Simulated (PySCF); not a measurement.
Identify the unknown among the candidates.

All candidates are C5H12Si2.

- Dipole: 0.88 D [PBE0/def2-SVPD]
- Rotational structure: rotational constants A, B, C: 2.398, 1.093, 0.837 GHz [GFN2-xTB]
- Polarisability: 117.4 au [PBE0/def2-SVPD]
- Triplet: lowest triplet excitation (Tamm–Dancoff): 3.50 eV [TDA PBE0/def2-SVPD]
- UV, first state: lowest singlet excitation: 5.03 eV (246 nm, f = 0.139) [TDDFT PBE0/def2-SVPD]
- UV, strongest line: among the 8 lowest singlet transitions: S3 at 6.09 eV (204 nm, f = 0.180) [TDDFT PBE0/def2-SVPD]

Electronic properties: PySCF, gas phase, density fitting. Levels stand in brackets. One conformer (not necessarily the lowest) at the GFN2-xTB geometry, without solvent, vibrations or thermal averaging.

**Question.** Which candidate is it?
A. `C#C[SiH2]C(C)(C)[SiH3]`
B. `C=C(C)/C([SiH3])=C/[SiH3]`
C. `[SiH3]/C=C(/[SiH3])C1CC1`
D. `C#CC[Si](C)(C)[SiH3]`

**Answer.** B. It is `C=C(C)/C([SiH3])=C/[SiH3]`. Numbering: `[CH2:1]=[C:2]([CH3:3])/[C:4]([SiH3:5])=[CH:6]/[SiH3:7]`. Its formula, C5H12Si2, gives 2 degrees of unsaturation: 0 rings and 2 π bonds in the structure found. S1 is mainly HOMO→LUMO (weight 0.91); the largest Löwdin shares of the orbital it empties are 0.29 on the terminal =CH2 carbon, 0.22 on a fully substituted alkene carbon, 0.16 on the alkene CH carbon and 0.12 on a fully substituted alkene carbon, of the orbital it fills 0.28 on the alkene CH carbon, 0.24 on a fully substituted alkene carbon, 0.11 on an SiH3 silicon and 0.09 on the terminal =CH2 carbon. The optimised geometry has point group C1 and is an asymmetric top.

The others, at the same levels:
- `C#CC[Si](C)(C)[SiH3]` fails: its computed lowest singlet excitation is 6.39 eV (194 nm, f = 0.002) (against 5.03 eV), lowest triplet excitation (Tamm–Dancoff) is 5.37 eV (against 3.50 eV) and strongest line among the 8 lowest singlet transitions is S2 at 6.56 eV (189 nm, f = 0.029) (against S3 at 6.09 eV).
- `[SiH3]/C=C(/[SiH3])C1CC1` fails: its computed lowest singlet excitation is 5.78 eV (215 nm, f = 0.262) (against 5.03 eV), lowest triplet excitation (Tamm–Dancoff) is 3.75 eV (against 3.50 eV) and static isotropic polarisability is 115.1 au (against 117.4 au).
- `C#C[SiH2]C(C)(C)[SiH3]` fails: its computed lowest singlet excitation is 6.16 eV (201 nm, f = 0.000) (against 5.03 eV), lowest triplet excitation (Tamm–Dancoff) is 5.00 eV (against 3.50 eV) and static isotropic polarisability is 111.8 au (against 117.4 au).

Each candidate is one conformer, not necessarily the lowest. The conformers computed, where there is a choice (atom-mapped SMILES and torsion angles):
- `[CH2:1]=[C:2]([CH3:3])/[C:4]([SiH3:5])=[CH:6]/[SiH3:7]`: C1–C2–C4–Si5 -128°
- `[CH:1]#[C:2][CH2:3][Si:4]([CH3:5])([CH3:6])[SiH3:7]`: C2–C3–Si4–C5 -64°
- `[SiH3:1]/[CH:2]=[C:3](/[SiH3:4])[CH:5]1[CH2:6][CH2:7]1`: C2–C3–C5–C6 -132°
- `[CH:1]#[C:2][SiH2:3][C:4]([CH3:5])([CH3:6])[SiH3:7]`: C2–Si3–C4–C5 -60°

Timing: 4 timed runs behind this (TDDFT PBE0/def2-SVPD; inputs of 19 atoms) took 82 s to 1.7 min of wall time each, on one thread of Arm Neoverse N1 or Arm Neoverse V1. The hosts were shared with other jobs, which can slow a run.
